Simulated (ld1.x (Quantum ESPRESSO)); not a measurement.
# Scattering properties, ultrasoft potential for H

ld1.x (Quantum ESPRESSO) 7.5 input, shortened:

```
&input
   title='H', zed=1., rel=0, dft='PW91', iswitch=3,
   config='1s1 2p-2'
 /
 &inputp
   pseudotype=3, tm=.true., lloc=-2, rcloc=0.90,
   nlcc=.false.,
   which_augfun='PSQ', rmatch_augfun=0.45
 /
4
1S  1  0   1.00   0.00  0.70  0.95  0.0
1S  1  0   0.00   0.05  0.70  0.95  0.0
2P  2  1  -2.00   0.40  0.60  1.14  0.0
2P  2  1  -2.00   1.35  0.60  1.14  0.0
 &test
   configts(1)='1s1'
 /
```

The phase is arctan(r·u′/u) with u = r·R(r), unwrapped; energies in Ry, scanned from -2 to 5 Ry. A pole is an energy at which the radial function vanishes at the test radius. The pseudo phase is shifted by a multiple of π to meet the all-electron one at the reference energy, and phase errors are pseudo minus all-electron; the curves can meet again beyond the range given. Levels narrower than the energy grid can be missing from the lists of poles.

Q: For each channel, where are the poles, and over which energies does the pseudopotential scatter like the atom?

A:

| channel | radius (bohr) | reference energy (Ry) | poles, all-electron | poles, pseudo | unbroken range about the reference energy with phases within 0.05 rad | phase error 1 Ry above the reference energy (rad) |
| --- | --- | --- | --- | --- | --- | --- |
| s | 1.25 | -0.48 | 2.79 | 2.79 | the whole range | +0.000 |
| p | 1.25 | 0.40 | none | none | the whole range | +0.000 |

Phases in the p channel:

```tsv
E (Ry)	all-electron	pseudo
-2.00	1.141	1.141
-1.76	1.128	1.128
-1.52	1.114	1.114
-1.28	1.098	1.098
-1.04	1.081	1.081
-0.80	1.063	1.063
-0.56	1.043	1.043
-0.32	1.021	1.021
-0.08	0.996	0.996
0.16	0.969	0.969
0.40	0.938	0.938
0.64	0.903	0.903
0.88	0.864	0.864
1.12	0.820	0.820
1.36	0.769	0.769
1.60	0.710	0.710
1.84	0.642	0.642
2.08	0.564	0.564
2.32	0.474	0.474
2.56	0.371	0.371
2.80	0.253	0.253
3.04	0.122	0.122
3.28	-0.019	-0.019
3.52	-0.166	-0.166
3.76	-0.313	-0.313
4.00	-0.455	-0.455
4.24	-0.585	-0.585
4.48	-0.703	-0.703
4.72	-0.806	-0.806
4.96	-0.896	-0.896
```

Time and hardware: the run behind this took 0.3 s (wall time) on one thread (processor not recorded).
